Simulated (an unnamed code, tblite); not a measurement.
Cost and result up the ladder for `C#CCCC(F)(F)C(F)(F)C(F)(F)C(F)(F)C(F)(F)C(F)(F)C(F)(F)C(F)(F)F` (34 atoms). Total charge 0; singlet. Geometry: PBE-D4/def2-SVP.

The unnamed code on 2 threads of AMD EPYC 7R13 on a shared host and a share (18 GiB) of an NVIDIA H100 80GB HBM3; xTB runs through tblite. Times are rough, summed over both states, and most runs start from the orbitals of an earlier one. PBE0-D4/def2-TZVP serves as the yardstick here, not as an exact answer. The other state is a doublet.

The xTB rows come from tblite. Single mean-field runs in def2-TZVP are fitted with def2-universal-jkfit. HOMO above LUMO, or a gap near zero within one spin, warns that the state may not be the lowest or that an electron is smeared out.

Raw xTB energies of ions are shifted by several eV.

```json
{"level": "GFN2-xTB", "functions": "121", "wall time": "–", "vertical IE (eV)": "14.82", "difference from PBE0-D4/def2-TZVP (eV)": "4.59", "remarks": "–"}
{"level": "GFN1-xTB", "functions": "126", "wall time": "–", "vertical IE (eV)": "15.48", "difference from PBE0-D4/def2-TZVP (eV)": "5.24", "remarks": "–"}
{"level": "PBE0-D4/def2-TZVP", "functions": "929", "wall time": "20 s", "vertical IE (eV)": "10.24", "difference from PBE0-D4/def2-TZVP (eV)": "0.00", "remarks": "–"}
{"level": "LDA (SPW92)/def2-TZVP (with forces)", "functions": "929", "wall time": "20 s", "vertical IE (eV)": "9.73", "difference from PBE0-D4/def2-TZVP (eV)": "-0.51", "remarks": "gap within one spin near zero (+1 doublet)"}
{"level": "PBE-D4/def2-TZVP (with forces)", "functions": "929", "wall time": "22 s", "vertical IE (eV)": "9.51", "difference from PBE0-D4/def2-TZVP (eV)": "-0.73", "remarks": "gap within one spin near zero (+1 doublet)"}
```
